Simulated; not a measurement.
The francium ion Fr57+, configuration [Ar] 3d9 4s2 4f1 (not the ground configuration).

Method: Dirac Kohn-Sham, HCTH/407, spin-unpolarised, spherical densities, finite nucleus; open shells are shared between the two j in proportion to 2j + 1; Fermi nuclear charge, rms radius 5.6951 fm; computed with a radial shooting solver on a logarithmic mesh with Libxc functionals.

Energy parts (eV):
total: -586743.68
kinetic: 710478.53
electron-nucleus: -1385474.42
Hartree: 96523.24
exchange-correlation: -8271.03

Orbitals (lengths in bohr, moments of r in powers of bohr; <r^-3> diverges for s and p1/2; r(max) is where P^2 peaks; r(90%) holds 90 % of the orbital's charge):
[
 {"orbital": "1s1/2", "occ.": "2", "eigenvalue (eV)": "-104564.4", "<r>": "0.01481", "r(max)": "0.008958", "r(90%)": "0.0273", "<r^-3>": "-"},
 {"orbital": "2s1/2", "occ.": "2", "eigenvalue (eV)": "-21901.14", "<r>": "0.06133", "r(max)": "0.05271", "r(90%)": "0.0966", "<r^-3>": "-"},
 {"orbital": "2p1/2", "occ.": "2", "eigenvalue (eV)": "-21245.55", "<r>": "0.04996", "r(max)": "0.03809", "r(90%)": "0.0840", "<r^-3>": "-"},
 {"orbital": "2p3/2", "occ.": "4", "eigenvalue (eV)": "-18320.12", "<r>": "0.05944", "r(max)": "0.04636", "r(90%)": "0.0965", "<r^-3>": "29070"},
 {"orbital": "3s1/2", "occ.": "2", "eigenvalue (eV)": "-7757.584", "<r>": "0.1563", "r(max)": "0.1468", "r(90%)": "0.230", "<r^-3>": "-"},
 {"orbital": "3p1/2", "occ.": "2", "eigenvalue (eV)": "-7469.139", "<r>": "0.1468", "r(max)": "0.1360", "r(90%)": "0.221", "<r^-3>": "-"},
 {"orbital": "3p3/2", "occ.": "4", "eigenvalue (eV)": "-6768.419", "<r>": "0.1627", "r(max)": "0.1519", "r(90%)": "0.242", "<r^-3>": "7481"},
 {"orbital": "3d3/2", "occ.": "3.6", "eigenvalue (eV)": "-6317.813", "<r>": "0.1400", "r(max)": "0.1167", "r(90%)": "0.216", "<r^-3>": "1333"},
 {"orbital": "3d5/2", "occ.": "5.4", "eigenvalue (eV)": "-6168.095", "<r>": "0.1448", "r(max)": "0.1209", "r(90%)": "0.222", "<r^-3>": "1059"},
 {"orbital": "4s1/2", "occ.": "2", "eigenvalue (eV)": "-3831.510", "<r>": "0.3080", "r(max)": "0.3069", "r(90%)": "0.436", "<r^-3>": "-"},
 {"orbital": "4p1/2", "occ.": "0", "eigenvalue (eV)": "-3704.633", "<r>": "0.3021", "r(max)": "0.3004", "r(90%)": "0.433", "<r^-3>": "-"},
 {"orbital": "4p3/2", "occ.": "0", "eigenvalue (eV)": "-3459.179", "<r>": "0.3243", "r(max)": "0.3245", "r(90%)": "0.462", "<r^-3>": "2714"},
 {"orbital": "4d3/2", "occ.": "0", "eigenvalue (eV)": "-3267.514", "<r>": "0.3086", "r(max)": "0.3049", "r(90%)": "0.449", "<r^-3>": "485.5"},
 {"orbital": "4d5/2", "occ.": "0", "eigenvalue (eV)": "-3214.402", "<r>": "0.3147", "r(max)": "0.3113", "r(90%)": "0.457", "<r^-3>": "381.0"},
 {"orbital": "4f5/2", "occ.": "0.428571", "eigenvalue (eV)": "-3005.130", "<r>": "0.2821", "r(max)": "0.2479", "r(90%)": "0.414", "<r^-3>": "107.1"},
 {"orbital": "4f7/2", "occ.": "0.571429", "eigenvalue (eV)": "-2987.723", "<r>": "0.2848", "r(max)": "0.2505", "r(90%)": "0.417", "<r^-3>": "101.7"},
 {"orbital": "5s1/2", "occ.": "0", "eigenvalue (eV)": "-2283.496", "<r>": "0.5135", "r(max)": "0.5357", "r(90%)": "0.712", "<r^-3>": "-"},
 {"orbital": "5f5/2", "occ.": "0", "eigenvalue (eV)": "-1892.126", "<r>": "0.5109", "r(max)": "0.5306", "r(90%)": "0.731", "<r^-3>": "53.50"},
 {"orbital": "5f7/2", "occ.": "0", "eigenvalue (eV)": "-1883.334", "<r>": "0.5141", "r(max)": "0.5339", "r(90%)": "0.735", "<r^-3>": "50.59"}
]

The highest occupied level is 4f7/2 at -2987.7 eV. The configuration is held as typed, so some empty levels lie below it. The electron density at the nucleus is 4.093e+06 e/bohr^3. The density falls to 0.001 e/bohr^3 at r = 0.77 bohr.

Timing: the run behind this took 0.15 s on one thread of Arm Neoverse N1. The host was shared with other jobs, which can slow a run.
